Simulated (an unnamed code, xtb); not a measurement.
System: C₃H₂F, net charge -1, singlet state. It need not be the lowest isomer of its formula. Whether it binds its extra electron was not tested at this geometry. SMILES: C=C=[C-]F
Coordinates optimised at B3LYP-D3(BJ)/def2-TZVP (unnamed code):
```xyz
6

C     -1.8351    -0.2727    -0.0715
C     -0.5077    -0.2413    -0.0945
C      0.7780    -0.4126    -0.2075
F      1.5809     0.6811     0.2625
H     -2.4429     0.0926    -0.9001
H     -2.3960    -0.6631     0.7784
```
Charge -1, spin multiplicity 1.

Harmonic wavenumbers from GFN2-xTB (xtb, at its own minimum), cm⁻¹: 242, 268, 460, 585, 586, 756, 997, 1240, 1478, 1970, 2883, 2923.

### Question
Give the harmonic wavenumbers at B3LYP-D3(BJ)/def2-TZVP (unnamed code, finite differences of forces, unscaled).

### Answer
222, 276, 613, 648, 732, 788, 1049, 1147, 1477, 1883, 3033, 3069 cm⁻¹. Zero-point energy 21.4 kcal/mol.

### Question
From these and the geometry, give the ideal-gas thermochemistry at 298.15 K and 1 atm (rigid rotor, harmonic oscillator).

### Answer
Point group Cs, rotational symmetry number 1. Rotational constants 54.28, 4.28, 4.076 GHz. S(trans) 38.04, S(rot) 23.34, S(vib) 4.94, S(elec, spin only) 0.00, S 66.3 cal/(mol K). H(298) - H(0) 3.32 kcal/mol; G - E(el) 4.9 kcal/mol.
